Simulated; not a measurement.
Results of a calculation; reference values are marked as such.
All-electron atom: Bk70+ in [Ar] 3d9. Code: a radial shooting solver on a logarithmic mesh with Libxc functionals. Model: scalar-relativistic Kohn-Sham, SCAN, spin-polarised, spherical densities, finite nucleus; open shells are filled with parallel spins first (spin-orbit coupling, left out, can overturn this in heavy ions); meta-GGA in the generalised Kohn-Sham scheme; Fermi nuclear charge, rms radius 5.82 fm (estimated from 0.836 A^(1/3) + 0.57 fm).

Radial electron density D(r) = 4 pi r^2 rho(r):

| r (bohr) | D(r) (e/bohr) | spin D(r) |
|---|---|---|
| 0.0005739 | 14.27 | -0.0000387 |
| 0.0006419 | 16.54 | -0.0000447 |
| 0.0007122 | 18.93 | -0.0000510 |
| 0.0007966 | 21.85 | -0.0000586 |
| 0.0008839 | 24.92 | -0.0000666 |
| 0.0009887 | 28.63 | -0.0000762 |
| 0.001097 | 32.50 | -0.0000861 |
| 0.001227 | 37.14 | -0.0000979 |
| 0.001362 | 41.93 | -0.000110 |
| 0.001511 | 47.18 | -0.000123 |
| 0.00169 | 53.37 | -0.000138 |
| 0.001875 | 59.62 | -0.000153 |
| 0.002097 | 66.86 | -0.000170 |
| 0.002327 | 74.01 | -0.000186 |
| 0.002603 | 82.10 | -0.000204 |
| 0.002888 | 89.89 | -0.000220 |
| 0.00323 | 98.41 | -0.000236 |
| 0.003585 | 106.3 | -0.000249 |
| 0.003977 | 113.9 | -0.000256 |
| 0.004449 | 121.6 | -0.000256 |
| 0.004936 | 128.1 | -0.000241 |
| 0.005521 | 133.9 | -0.000198 |
| 0.006127 | 138.0 | -0.000116 |
| 0.006853 | 140.8 | 0.0000516 |
| 0.007604 | 141.8 | 0.000335 |
| 0.008505 | 141.0 | 0.000880 |
| 0.009437 | 138.7 | 0.00176 |
| 0.01047 | 135.2 | 0.00327 |
| 0.01171 | 130.6 | 0.00612 |
| 0.013 | 126.5 | 0.0105 |
| 0.01454 | 123.0 | 0.0185 |
| 0.01613 | 121.6 | 0.0308 |
| 0.01804 | 123.1 | 0.0524 |
| 0.02002 | 127.8 | 0.0848 |
| 0.02239 | 136.5 | 0.140 |
| 0.02484 | 147.3 | 0.219 |
| 0.02757 | 159.5 | 0.339 |
| 0.03083 | 172.2 | 0.530 |
| 0.03421 | 181.2 | 0.788 |
| 0.03827 | 185.7 | 1.18 |
| 0.04246 | 183.7 | 1.67 |
| 0.0475 | 175.1 | 2.36 |
| 0.0527 | 162.7 | 3.17 |
| 0.05895 | 148.0 | 4.20 |
| 0.06541 | 137.0 | 5.28 |
| 0.07258 | 131.4 | 6.39 |
| 0.08118 | 132.7 | 7.48 |
| 0.09007 | 139.4 | 8.27 |
| 0.1007 | 148.1 | 8.71 |
| 0.1118 | 152.3 | 8.61 |
| 0.125 | 147.6 | 7.93 |
| 0.1387 | 132.9 | 6.84 |
| 0.1552 | 107.9 | 5.35 |
| 0.1722 | 80.46 | 3.90 |
| 0.1911 | 54.01 | 2.59 |
| 0.2137 | 30.91 | 1.48 |
| 0.2371 | 16.16 | 0.782 |
| 0.2652 | 6.887 | 0.340 |
| 0.2943 | 2.665 | 0.135 |
| 0.3292 | 0.7958 | 0.0420 |
| 0.3653 | 0.2140 | 0.0118 |
| 0.4086 | 0.04147 | 0.00239 |
| 0.4533 | 0.007157 | 0.000433 |

D(r) has 3 maxima, at r = 0.00766, 0.0389, 0.113 bohr, and minima at 0.0163, 0.0749 bohr, inside which lie 1.85, 11.00 electrons.

Time and hardware: the calculation behind this took 0.13 s (wall time) on one thread (processor not recorded).
